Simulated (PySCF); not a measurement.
ClSe, charge +1, closed-shell singlet, geometry from GFN2-xTB. This is an excited state: the ion is valence-isoelectronic with O2 and SO, and its ground state is a triplet.

Input for PySCF:
```python
from pyscf import gto, scf, dft

mol = gto.Mole()
mol.atom = '''
    Se   -0.000000   -0.000000   -0.679313
    Cl    0.000000    0.000000    1.358625
'''
mol.basis = 'def2-svp'
mol.charge = 1
mol.spin = 0
mol.verbose = 5
mol.build()

mf = dft.RKS(mol)
mf.xc = 'wb97x'
mf.kernel()
mf.analyze()
```

**Question.** What does this run give for the HOMO energy, total energy, number of basis functions, HOMO-LUMO gap?

**Answer.** 
- HOMO energy: -16.79 eV
- total energy: -2860.9245 Eh
- number of basis functions: 50
- HOMO-LUMO gap: 5.91 eV
